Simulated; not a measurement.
The chromium ion Cr+, configuration [Ar] 3d5. All-electron calculation, scalar-relativistic Kohn-Sham, exchange-only r2SCAN, spin-polarised, spherical densities, finite nucleus; open shells are filled with parallel spins first; meta-GGA in the generalised Kohn-Sham scheme; Fermi nuclear charge, rms radius 3.6452 fm. Program: a radial shooting solver on a logarithmic mesh with Libxc functionals.

X-ray form factor f0, the Fourier transform of the density (f0(0) = 23):

sin(theta)/lambda (1/angstrom),f0 (electrons)
0.05,22.603
0.1,21.526
0.15,20.020
0.2,18.330
0.25,16.627
0.3,15.012
0.4,12.246
0.5,10.188
0.6,8.760
0.8,7.117
1,6.167
1.25,5.170
1.5,4.220
2,2.724

Cost: the run behind this took 0.12 s of wall time on one thread (processor not recorded).
